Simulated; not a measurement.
Input (B2GP-PLYP/def2-TZVPD):

Input:
```yaml
crystal:
  periodic: [false, false, false]
  atoms:
    - {symbol: Se, position_ang: [-0.00415543, -0.01140924, 0.36621161]}
    - {symbol: F, position_ang: [1.24346324, -0.73006995, -0.47029783]}
    - {symbol: F, position_ang: [0.03071145, 1.45824604, -0.41588255]}
    - {symbol: F, position_ang: [-1.25847638, -0.68507453, -0.49728572]}
basis:
  gaussian:
    orbitals: def2-TZVPD
hamiltonian:
  xc: {name: B2GP-PLYP}
total_charge: 1
magnetization: {spin_polarized: false}
correlation: {electrons: outside_noble_gas}
```

Output:

```
Functional definition: B2GP-PLYP
integrals: 0.26 GiB planned
1144 factors; integrals over basis functions are off by at most 1.3e-3 eV
mean field: 0.85 GiB planned
mean field evaluation 1: about -73452.8062 eV, gradient 8.2e1 eV
mean field evaluation 2: about -73452.9409 eV, gradient 8.2e1 eV
mean field evaluation 4: about -73462.7335 eV, gradient 3.5e0 eV
mean field evaluation 8: about -73462.8014 eV, gradient 6.0e-1 eV
mean field evaluation 16: about -73462.8024 eV, gradient 7.8e-5 eV
mean field -73462.80238680 eV, -2699.7081928390 hartree, gradient 3.8e-6 eV, S^2 0.000000; 0 other end points of the search recorded, 0 dependent functions left out
17 core orbitals not correlated
reference -73462.80248719 eV, -2699.7081965284 hartree; 13, 13 occupied and 147, 147 virtual orbitals, 1144 factors
second order -28.66103890 eV of doubles, -0.00000000 eV of singles
Total energy: -73473.12046120 eV, -2700.0873750793 hartree
```
